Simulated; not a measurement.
The numbers below are computed, except where a source is named.
Neutral mendelevium, 101 electrons, occupied as [Rn] 5f13 7s2 (the NIST ground configuration).

Level of theory: scalar-relativistic Kohn-Sham, LDA (Slater exchange, Perdew-Wang correlation), spin-polarised, spherical densities, finite nucleus; open shells are filled with parallel spins first (spin-orbit coupling, left out, can overturn this in heavy ions); Fermi nuclear charge, rms radius 5.89 fm (estimated from 0.836 A^(1/3) + 0.57 fm) (a radial shooting solver on a logarithmic mesh with Libxc functionals).

Energy parts (eV):
| part | energy |
|---|---|
| total | -968492.01 |
| kinetic | 1189479.14 |
| electron-nucleus | -2499184.19 |
| Hartree | 356019.01 |
| exchange-correlation | -14805.97 |

Orbitals (lengths in bohr, moments of r in powers of bohr; <r^-3> diverges for s and p1/2):
| orbital | occ. | eigenvalue (eV) | <r^4> | <r^-3> |
|---|---|---|---|---|
| 1s up | 1 | -146104.8 | 1.173e-07 | - |
| 1s down | 1 | -146104.8 | 1.173e-07 | - |
| 2s up | 1 | -28350.25 | 0.00001528 | - |
| 2s down | 1 | -28350.24 | 0.00001528 | - |
| 2p up | 3 | -22692.42 | 0.00001548 | 71400 |
| 2p down | 3 | -22692.41 | 0.00001548 | 71400 |
| 3s up | 1 | -7362.879 | 0.0005375 | - |
| 3s down | 1 | -7362.735 | 0.0005374 | - |
| 3p up | 3 | -5825.029 | 0.0006944 | 17970 |
| 3p down | 3 | -5824.877 | 0.0006944 | 17970 |
| 3d up | 5 | -4676.479 | 0.0005442 | 1816 |
| 3d down | 5 | -4676.354 | 0.0005442 | 1817 |
| 4s up | 1 | -1970.694 | 0.01038 | - |
| 4s down | 1 | -1970.588 | 0.01038 | - |
| 4p up | 3 | -1470.268 | 0.01522 | 4964 |
| 4p down | 3 | -1470.169 | 0.01521 | 4964 |
| 4d up | 5 | -1032.945 | 0.01864 | 465.4 |
| 4d down | 5 | -1032.836 | 0.01863 | 465.4 |
| 4f up | 7 | -593.1704 | 0.01868 | 107.7 |
| 4f down | 7 | -593.0198 | 0.01867 | 107.7 |
| 5s up | 1 | -454.1013 | 0.1663 | - |
| 5s down | 1 | -453.6690 | 0.1662 | - |
| 5p up | 3 | -292.4879 | 0.2856 | 1301 |
| 5p down | 3 | -291.9617 | 0.2853 | 1302 |
| 5d up | 5 | -141.8621 | 0.5492 | 102.5 |
| 5d down | 5 | -141.2760 | 0.5491 | 102.6 |
| 5f up | 7 | -5.8547 | 5.648 | 12.26 |
| 5f down | 6 | -5.3177 | 6.007 | 12.19 |
| 6s up | 1 | -62.2405 | 4.134 | - |
| 6s down | 1 | -61.7559 | 4.161 | - |
| 6p up | 3 | -25.6983 | 12.66 | 186.1 |
| 6p down | 3 | -25.3674 | 12.84 | 184.5 |
| 6d up | 0 | -0.5811 | 1277 | 2.586 |
| 6d down | 0 | -0.5262 | 1432 | 2.443 |
| 7s up | 1 | -4.3072 | 418.0 | - |
| 7s down | 1 | -4.2682 | 425.3 | - |
| 7p up | 0 | -0.8752 | 3453 | 7.640 |
| 7p down | 0 | -0.8665 | 3507 | 7.577 |

The highest occupied level is 7s down at -4.268 eV. The density falls to 0.001 e/bohr^3 at r = 4.96 bohr.

The calculation behind this needed 0.4 s (wall time) on one thread (processor not recorded).
